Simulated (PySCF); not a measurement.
# Two-dimensional NMR puzzle

Compound of formula C8H11N. Correlations simulated from computed shifts and the bond graph:

HSQC (one-bond C–H):
```csv
δH,δC
8.73,155.7
7.62,141.7
7.09,126.9
7.05,125.9
2.56,40.3
1.33,25.2
```

COSY cross peaks (H two or three bonds apart, from the bond graph; peaks can be absent where the dihedral angle is near 90°):
```csv
δH,δH
8.73,7.05
7.62,7.09
7.62,7.05
2.56,1.33
```

HMBC (two and three bonds, from the bond graph):
```csv
δH,δC
8.73,"173.6, 141.7, 125.9"
7.62,"173.6, 155.7, 126.9, 125.9"
7.09,"173.6, 141.7, 125.9, 40.3"
7.05,"155.7, 141.7, 126.9"
2.56,"173.6, 126.9, 25.2"
1.33,"173.6, 40.3, 25.2"
```

Carbons without hydrogens: δ 173.6.

PySCF 2.14.0 with density-fitted response routines calculation with geometry from PBE0-D3(BJ)/def2-SVP and shielding tensors at PBE0/pcSseg-1 (GIAO); fast rotation and ring inversion assumed for equivalent nuclei, a single conformation, no solvent model, non-relativistic Hamiltonian.

Shifts are taken against calculated references (same method and geometry level): 1H (σ = 31.27 ppm) and 13C (σ = 184.41 ppm) against TMS.

Exchangeable hydrogens are left out of these lists.

Question: Work out the connectivity.

Answer: `c1ccc(C(C)C)nc1`.

Numbering as in the mapped SMILES `[CH3:1][CH:2]([CH3:3])[c:4]1[cH:5][cH:6][cH:7][cH:8][n:9]1` (H(Xn): hydrogen on atom n).

- δC 173.6 is C4, a substituted aromatic carbon next to a ring nitrogen.
- δC 155.7 is C8, an aromatic CH next to a ring nitrogen (δH 8.73).
- δC 141.7 is C6, an aromatic CH (δH 7.62).
- δC 126.9 is C5, an aromatic CH (δH 7.09).
- δC 125.9 is C7, an aromatic CH (δH 7.05).
- δC 40.3 is C2, an sp3 CH on an aromatic ring (δH 2.56).
- δC 25.2 is C1/C3, a methyl carbon (δH 1.33).
- HMBC from δH 8.73 reaches the proton-free carbon C4.
- HMBC from δH 7.62 reaches the proton-free carbon C4.
- HMBC from δH 7.09 reaches the proton-free carbon C4.
- HMBC from δH 2.56 reaches the proton-free carbon C4.
- COSY links 8.73–7.05, 7.62–7.09, 7.62–7.05, 2.56–1.33.

The data come from this structure; uniqueness wasn't tested.

Shifts are as computed. Against solution values, carbons near 30 ppm lie about +2 ppm off and those near 130 ppm about +5 ppm. Of 1211 compounds with measured shifts, 218 miss one by over three times the rms of a fit or turn the order of signals round; such compounds aren't used in these exercises.

Cost: the PBE0/pcSseg-1 NMR shielding run behind this (20 atoms in its input) took 32 s on one thread (processor not recorded).
